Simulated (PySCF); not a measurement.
Members of one series of related molecules.

All values: B3LYP/def2-SVPD (PySCF) at GFN2-xTB geometries, gas phase, one conformer each. Core orbitals are frozen in the response; Δα² is half the sum of the squared differences of the principal polarisabilities.

Question: Rank by mean static polarisability, highest first.
A. `Cn1ccpc1`
B. `Cn1cpc(C#N)c1`
C. `CCc1cn(C)cp1`
D. `Cc1cn(C)cp1`

Answer: C (15.39 Å³), B (14.08 Å³), D (13.54 Å³), A (11.52 Å³).

Question: Rank by polarisability anisotropy Δα, highest first.
A. `[CH3:1][CH2:2][c:3]1[cH:4][n:5]([CH3:6])[cH:7][p:8]1` with C1–C2–C3–C4 -87°
B. `C#Cc1cn(C)cp1`
C. `Cn1ccpc1`
D. `Cn1cpc(C#N)c1`

Answer: B (10.85 Å³), D (8.96 Å³), A (6.70 Å³), C (5.93 Å³).

All values together:

| SMILES | change | formula | μ (D) | HOMO (eV) | LUMO (eV) | α (Å³) | Δα (Å³) | electrons | α per electron (Å³) |
| --- | --- | --- | --- | --- | --- | --- | --- | --- | --- |
| Cn1ccpc1 | parent | C4H6NP | 3.78 | -6.02 | -0.27 | 11.52 | 5.93 | 52 | 0.222 |
| Cc1cn(C)cp1 | H replaced by CH3 | C5H8NP | 3.56 | -5.93 | -0.27 | 13.54 | 6.76 | 60 | 0.226 |
| Cn1cpc(C#N)c1 | H replaced by CN | C5H5N2P | 7.55 | -6.87 | -1.25 | 14.08 | 8.96 | 64 | 0.220 |
| CCc1cn(C)cp1 | H replaced by C2H5 | C6H10NP | 3.59 | -5.95 | -0.26 | 15.39 | 6.70 | 68 | 0.226 |
| C#Cc1cn(C)cp1 | H replaced by ethynyl | C6H6NP | 4.33 | -6.26 | -0.70 | 15.53 | 10.85 | 64 | 0.243 |

Conformers: `[CH3:1][CH2:2][c:3]1[cH:4][n:5]([CH3:6])[cH:7][p:8]1` with C1–C2–C3–C4 -87°.

Question: Give the shifts from the parent, `Cn1ccpc1`.

Answer: 
| SMILES | change in μ (D) | change in HOMO (eV) | change in LUMO (eV) | change in mean α (Å³) |
| --- | --- | --- | --- | --- |
| Cc1cn(C)cp1 | -0.22 | +0.09 | 0.00 | +2.02 |
| Cn1cpc(C#N)c1 | +3.77 | -0.85 | -0.98 | +2.56 |
| CCc1cn(C)cp1 | -0.19 | +0.07 | +0.01 | +3.87 |
| C#Cc1cn(C)cp1 | +0.55 | -0.24 | -0.43 | +4.01 |

Time and hardware: 5 timed runs behind this (TDDFT B3LYP/def2-SVPD; inputs of 12 to 18 atoms) took 28 s to 2.1 min of wall time each (median 31 s), on one thread of Arm Neoverse V1 or Arm Neoverse V2 (where recorded). Some hosts were shared with other jobs.
